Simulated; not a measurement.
`C[S][Mg][NH2]` + H₂ → `C[S][MgH]` + NH₃  (hydrogenolysis of a Mg–N bond)

Isolated molecules relaxed with PBE0-D4/def2-TZVP; ΔE leaves out vibrations. CBS: MP2 limit from def2 TZ/QZ plus the TZ coupled-cluster correction, frozen cores. This one scheme is used for every species. Functionals use def2-TZVPP. HSE06 is defined as in plane-wave codes. For Mg outer-core shells are correlated without core-valence functions, which leaves a few kJ/mol of doubt a bond. Each species was taken in one conformer, which may not be the lowest.

| species | HSE06-D4 energy (Eh) |
| --- | --- |
| `C[S][Mg][NH2]` | -693.87040 |
| H₂ | -1.16802 |
| `C[S][MgH]` | -638.51485 |
| NH₃ | -56.51284 |

(1) Work out ΔE.

Largest T1 diagnostic among the species: 0.009.

Results:

(1) ΔE = (-638.51485) + (-56.51284) − (-693.87040) − (-1.16802) = 0.01073 Eh = +0.29 eV. CCSD(T)/CBS gives +0.43 eV.

From PBE to PBE0 (25 % exact exchange), in def2-TZVPP and without D4, ΔE moves by −0.04 eV. In def2-TZVPP, CCSD(T) changes the Hartree–Fock value by +0.20 eV (the triples alone add +0.03 eV) and MP2 changes it by +0.31 eV.

Wall-clock times of runs on species here (2 to 9 atoms): PBE0-D4/def2-TZVPP single point (4 runs), 0.05 to 3.1 s each; PBE0-D4/def2-TZVP vibrational analysis (4 runs), 0.15 s to 2.2 min each. They ran on 2 threads of AMD EPYC 7R13 (where recorded). Some hosts were shared, and the program was a development build.
